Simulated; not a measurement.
Results of a calculation; reference values are marked as such.
All-electron atom: the gallium ion Ga2+ in [Ar] 3d10 4s0.75 5s0.25 (fractional occupations, a model configuration). Code: a radial shooting solver on a logarithmic mesh with Libxc functionals. Model: scalar-relativistic Kohn-Sham, BLYP, spin-unpolarised, spherical densities, point nucleus.

Unscreened Slater integrals over Kohn-Sham orbitals (cm^-1). Empty in this configuration: 4p.

\begin{tabular}{lr}
integral & value \\ \hline
F0(5s,5s) & 40678 \\
F0(5s,4s) & 51096 \\
G0(5s,4s) & 3480.0 \\
F0(5s,3d) & 55882 \\
G2(5s,3d) & 2256.3 \\
F0(5s,3p) & 56310 \\
G1(5s,3p) & 1600.9 \\
F0(5s,4p) & 49538 \\
G1(5s,4p) & 5988.8 \\
F0(4s,4s) & 96117 \\
F0(4s,3d) & 121420 \\
G2(4s,3d) & 13358 \\
F0(4s,3p) & 123440 \\
G1(4s,3p) & 7757.3 \\
F0(4s,4p) & 86560 \\
G1(4s,4p) & 56949 \\
F0(3d,3d) & 256140 \\
F2(3d,3d) & 117950 \\
F4(3d,3d) & 73274 \\
F0(3d,3p) & 272130 \\
F2(3d,3p) & 128030 \\
G1(3d,3p) & 157660 \\
G3(3d,3p) & 95803 \\
F0(3d,4p) & 102770 \\
F2(3d,4p) & 21738 \\
G1(3d,4p) & 8895.8 \\
G3(3d,4p) & 7521.6 \\
F0(3p,3p) & 292270 \\
F2(3p,3p) & 145780 \\
F0(3p,4p) & 104060 \\
F2(3p,4p) & 18257 \\
G0(3p,4p) & 4551.9 \\
G2(3p,4p) & 5176.4 \\
F0(4p,4p) & 79646 \\
F2(4p,4p) & 42058 \\
\end{tabular}

Cost: the calculation behind this took 0.14 s (wall time) on one thread (processor not recorded).
